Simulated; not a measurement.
Input (r2SCAN/def2-TZVP):

Input:
```yaml
crystal:
  periodic: [false, false, false]
  atoms:
    - {symbol: Ga, position_ang: [0.18546186, 0.18053741, 0.23163995]}
    - {symbol: O, position_ang: [0.73810061, -0.14044165, -1.46414454]}
    - {symbol: H, position_ang: [1.59968270, 0.23476052, -1.67558268]}
    - {symbol: O, position_ang: [-1.43790788, -0.54078407, 0.59009248]}
    - {symbol: H, position_ang: [-1.75054230, -0.38161444, 1.48716059]}
basis:
  gaussian:
    orbitals: def2-TZVP
hamiltonian:
  xc: {name: r2SCAN}
magnetization: {spin_polarized: true, initial_magnetization: 1}
relax: {f_tol: 0.003, max_steps: 100}
```

Output:

```
Functional definition: r2SCAN
integrals: 0.04 GiB planned
758 factors; their error is unknown
mean field: 0.43 GiB planned
mean field evaluation 1: about -56491.1754 eV, gradient 6.4e1 eV
mean field evaluation 2: about -56371.3241 eV, gradient 1.6e2 eV
mean field evaluation 4: about -56504.7283 eV, gradient 7.1e0 eV
mean field evaluation 8: about -56504.9772 eV, gradient 4.0e-2 eV
mean field evaluation 16: about -56504.9593 eV, gradient 1.2e-4 eV
mean field -56504.95925707 eV, -2076.5189522602 hartree, gradient 1.5e-5 eV, S^2 0.754677; 0 other end points of the search recorded, 0 dependent functions left out
the calculation of the forces begins
reference -56504.95926943 eV, -2076.5189527144 hartree; 25, 24 occupied and 97, 98 virtual orbitals, 758 factors
relax step   1: F+E_penalty+E_count = -56504.95925707 eV  Δ(F+E_penalty+E_count) = +0.000e0 eV  max|allowed force component| = 2.501e-1 eV/Å  Δτ_max = 0.0000 Å  (35 SCF iters, accepted)
these checks for a lower state are left out or cut short: starts, cluster_reference, orbital_swaps, neighbouring_geometries, increment
integrals: 0.04 GiB planned
758 factors; their error is unknown
mean field: 0.43 GiB planned
mean field -56504.96404837 eV, -2076.5191283372 hartree, gradient 1.2e-5 eV, S^2 0.754561; 0 other end points of the search recorded, 0 dependent functions left out
the calculation of the forces begins
reference -56504.96406069 eV, -2076.5191287902 hartree; 25, 24 occupied and 97, 98 virtual orbitals, 758 factors
relax step   2: F+E_penalty+E_count = -56504.96404837 eV  Δ(F+E_penalty+E_count) = -4.791e-3 eV  max|allowed force component| = 1.241e-1 eV/Å  Δτ_max = 0.0145 Å  (36 SCF iters, accepted)
these checks for a lower state are left out or cut short: starts, cluster_reference, orbital_swaps, neighbouring_geometries, increment
integrals: 0.04 GiB planned
758 factors; their error is unknown
mean field: 0.43 GiB planned
mean field evaluation 32: about -56504.9650 eV, gradient 2.5e-3 eV
mean field -56504.96504920 eV, -2076.5191651172 hartree, gradient 1.2e-5 eV, S^2 0.754480; 0 other end points of the search recorded, 0 dependent functions left out
the calculation of the forces begins
reference -56504.96506152 eV, -2076.5191655701 hartree; 25, 24 occupied and 97, 98 virtual orbitals, 758 factors
relax step   3: F+E_penalty+E_count = -56504.96504920 eV  Δ(F+E_penalty+E_count) = -1.001e-3 eV  max|allowed force component| = 7.544e-3 eV/Å  Δτ_max = 0.0074 Å  (38 SCF iters, accepted)
these checks for a lower state are left out or cut short: starts, cluster_reference, orbital_swaps, neighbouring_geometries, increment
integrals: 0.04 GiB planned
758 factors; their error is unknown
mean field: 0.43 GiB planned
mean field -56504.96505631 eV, -2076.5191653786 hartree, gradient 5.3e-5 eV, S^2 0.754479; 0 other end points of the search recorded, 0 dependent functions left out
the calculation of the forces begins
reference -56504.96506864 eV, -2076.5191658315 hartree; 25, 24 occupied and 97, 98 virtual orbitals, 758 factors
relax step   4: F+E_penalty+E_count = -56504.96505631 eV  Δ(F+E_penalty+E_count) = -7.111e-6 eV  max|allowed force component| = 2.480e-3 eV/Å  Δτ_max = 0.0008 Å  (24 SCF iters, accepted)
integrals: 0.04 GiB planned
758 factors; their error is unknown
mean field: 0.43 GiB planned
mean field -56504.96505631 eV, -2076.5191653786 hartree, gradient 5.3e-5 eV, S^2 0.754479; 1 other end points of the search recorded, 0 dependent functions left out
the calculation of the forces begins
reference -56504.96506864 eV, -2076.5191658315 hartree; 25, 24 occupied and 97, 98 virtual orbitals, 758 factors
Total energy: -56504.96506864 eV, -2076.5191658315 hartree
Atom 0 at     0.187017     0.182051     0.233582 Å, force    -0.001682    -0.001637    -0.002101 eV/Å
Atom 1 at     0.722699    -0.143987    -1.451580 Å, force     0.001912     0.001894     0.002480 eV/Å
Atom 2 at     1.584636     0.232090    -1.661107 Å, force    -0.001139    -0.001088    -0.001366 eV/Å
Atom 3 at    -1.424308    -0.538993     0.575278 Å, force     0.001996     0.001910     0.002401 eV/Å
Atom 4 at    -1.735249    -0.378703     1.472994 Å, force    -0.001087    -0.001079    -0.001415 eV/Å
Dipole moment:     0.317428     0.309000     0.396464 e Å
```

It need not be the lowest isomer of its formula.
